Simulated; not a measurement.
Saddle point of CCl4F3Si, doublet (SiCl₄ ([Cl][Si]([Cl])([Cl])[Cl]) + CF₃ ([F][C]([F])[F]) → CClF₃ ([F][C]([F])([F])[Cl]) + SiCl₃ ([Cl][Si]([Cl])[Cl]); bonds formed: Cl1–C6; bonds broken: Cl1–Si2), PBE0-D4/def2-TZVP structure:

Cl1  (0.057, 0.004, 0.321)
Si2  (-0.337, 0.046, -2.132)
Cl3  (-0.129, -1.841, -2.862)
Cl4  (-2.222, 0.725, -2.485)
Cl5  (1.023, 1.283, -3.002)
C6  (0.353, -0.046, 2.225)
F7  (1.294, -0.925, 2.486)
F8  (-0.766, -0.393, 2.820)
F9  (0.727, 1.148, 2.629)
(Å)

Energies are electronic, without zero-point energy. Barriers and step energies count from the start structure reached by relaxing down the imaginary mode; all methods use the PBE0-D4 structures, on which another method's saddle can fall below an end. Basis: def2-TZVPP, with def2-QZVPP for the basis limit; cores frozen in the correlated methods; orbitals are unrestricted. B3LYP uses VWN-RPA correlation. Extrapolation: Hartree–Fock as exp(−7.88 √X), correlation as X^−2.97.

```json
{"method": "SPW92", "barrier (kcal/mol)": "12.48", "step energy (kcal/mol)": "14.40"}
{"method": "PBE-D4", "barrier (kcal/mol)": "19.33", "step energy (kcal/mol)": "18.23"}
{"method": "BLYP-D4", "barrier (kcal/mol)": "21.24", "step energy (kcal/mol)": "19.70"}
{"method": "r2SCAN-D4", "barrier (kcal/mol)": "24.55", "step energy (kcal/mol)": "21.58"}
{"method": "B97M-V", "barrier (kcal/mol)": "27.31", "step energy (kcal/mol)": "21.63"}
{"method": "PBE0-D4", "barrier (kcal/mol)": "26.00", "step energy (kcal/mol)": "21.17"}
{"method": "B3LYP-D4", "barrier (kcal/mol)": "?", "step energy (kcal/mol)": "21.73"}
{"method": "r2SCAN0-D4", "barrier (kcal/mol)": "29.21", "step energy (kcal/mol)": "23.46"}
{"method": "BHLYP-D4", "barrier (kcal/mol)": "?", "step energy (kcal/mol)": "25.22"}
{"method": "CAM-B3LYP-D4", "barrier (kcal/mol)": "30.01", "step energy (kcal/mol)": "22.53"}
{"method": "wB97X-V", "barrier (kcal/mol)": "31.35", "step energy (kcal/mol)": "23.07"}
{"method": "wB97M-V", "barrier (kcal/mol)": "29.89", "step energy (kcal/mol)": "22.39"}
{"method": "B2PLYP", "barrier (kcal/mol)": "30.18", "step energy (kcal/mol)": "22.65"}
{"method": "PBE-QIDH", "barrier (kcal/mol)": "32.16", "step energy (kcal/mol)": "23.62"}
{"method": "RPA on PBE", "barrier (kcal/mol)": "?", "step energy (kcal/mol)": "21.11"}
{"method": "HF", "barrier (kcal/mol)": "50.03", "step energy (kcal/mol)": "29.91"}
{"method": "MP2", "barrier (kcal/mol)": "34.81", "step energy (kcal/mol)": "23.82"}
{"method": "CCSD", "barrier (kcal/mol)": "35.20", "step energy (kcal/mol)": "23.70"}
{"method": "CCSD(T)", "barrier (kcal/mol)": "32.15", "step energy (kcal/mol)": "22.66"}
```

(1) Fill in the withheld barriers. (An estimate is asked for; the value comes from the calculation.)

No T1 diagnostic of these runs exceeds 0.015. ⟨S²⟩ of the unrestricted Hartree–Fock references: 0.75 to 0.82 (a pure state has 0.75). The unrestricted reference is spin-contaminated, which hurts MP2 most.

Results:

(1) The calculation gives: B3LYP-D4 26.24; RPA on PBE 30.90; BHLYP-D4 33.83 kcal/mol. Each is the energy of the saddle less that of the start structure, by the same method.

For comparison, the barrier by CCSD(T) at an estimated basis limit (MP2 extrapolated from triple and quadruple zeta, plus CCSD(T) − MP2 in triple zeta) is 31.15 kcal/mol.

Radical steps of this kind take place in plasma deposition and etching.

Labels in which every atom is bracketed show which atoms are joined, not bond orders.

For scale, one of the runs: CCSD(T)/def2-TZVPP, 334 basis functions, launched by `dft run in.yaml --threads 4 --pin off --events-out ev --progress --plain --max-ram 66560MiB --backend cuda --devices 0, --max-vram 37GiB`. Time: 74 s of wall clock on 4 CPU threads of an AMD EPYC 7R13 and a share of one NVIDIA H100; the host was shared. Peak host memory: 0.92 GiB.
